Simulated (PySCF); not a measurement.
## Correlation energy of Rn³⁺ (radon, charge +3)

[Xe] 4f14 5d10 6s2 6p3, high-spin 4S determinant. All numbers are calculated (PySCF 2.14, scalar relativity through the core potential, in aug-cc-pwCVDZ-PP with ECP60MDF (6s5p4d1f, 48 functions)). Frozen: 5s2 5p6 5d10; 5 electrons correlated.

| level | correlation energy (mhartree) |
| --- | --- |
| CCSD | -54.74 |
| (T) | -0.47 |
| CCSD(T) | -55.21 |

Diagnostics: T1 = 0.0017, D1 = 0.0042, largest double amplitude 0.038.

Is a single reference adequate?

Yes, within this model without spin-orbit coupling: T1 lies below 0.03 and no double amplitude reaches 0.07.

Spin-orbit coupling is strong in this species, so the high-spin LS determinant is a model state.
